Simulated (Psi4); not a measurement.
The Psi4 input:
```
memory 2 GB

molecule mol {
0 2
C    -0.585815    0.128395    0.111942
N     0.709462   -0.269098   -0.215816
H    -0.749381    0.155157    1.203444
H    -1.301575   -0.556244   -0.345717
H    -0.800950    1.159594   -0.218501
H     1.400559    0.354808    0.199836
}

set {
  basis 6-311g**
  reference uhf
}

energy('mp2.5')
print_variables()
```

Task: What does this run give for the total energy, number of basis functions, nuclear repulsion energy?

Result: 
total energy: -94.9705 Eh
number of basis functions: 60
nuclear repulsion energy: 36.7296 Eh

These values belong to the state on which the SCF converged, which isn't shown to be the lowest.
